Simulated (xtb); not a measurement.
Cl3Y, triplet, at a GFN2-xTB geometry (such geometries of metal compounds can be far from the true shape) (the multiplicity is a formal guess); xtb 6.7.1 with GFN2-xTB.

A correct input:

xtb was given this input:
```
$ xtb mol.xyz --gfn 2 --chrg 0 --uhf 2 --json

# file mol.xyz
4

Y      0.24151802     0.62691327     0.38844082
Cl     1.68510208    -0.84321176    -0.87245315
Cl    -0.87472957    -1.26310928     1.39683667
Cl    -1.36444326     0.66810824    -1.41551247
```

It converges to -14.97897 Eh.

Edit:
```diff
 # file mol.xyz
-4
+5
```

Q: What does the program do after this edit?

A: The first line of the XYZ file counts one atom too many. The program stops before any SCF cycle: `-1- Error: Atom number missmatch in xyz file`.

Edit:
```diff
 # file mol.xyz
-4
+5
+Cl   -0.87472957   -1.26310928    1.39683667
```

Q: Predict the outcome of the edited job.

A: The line of atom 3 was pasted twice. The program stops before any SCF cycle: `-1- Found *very* short distance of  0.000E+00 for Cl3-Cl4`.

Edit:
```diff
-$ xtb mol.xyz --gfn 2 --chrg 0 --uhf 2 --json
+$ xtb mol.xyz --gfn 2 --chrg 0 --uhf 2 --alpb touene --json
```

Q: What happens when this is run?

A: The solvent name is misspelt. The program stops before any SCF cycle: `-1- solv_model_loadInternalParam: solvent: 'touene' is not parametrized`.

Edit:
```diff
-$ xtb mol.xyz --gfn 2 --chrg 0 --uhf 2 --json
+$ xtb mol.xyz --gfn 2 --chrg 0 --uhf 3 --json
```

Q: What does the program do after this edit?

A: --uhf was given the multiplicity, not the number of unpaired electrons. The program accepts it and gives the same energy as the correct input, -14.97897 Eh, so here the slip does no harm.
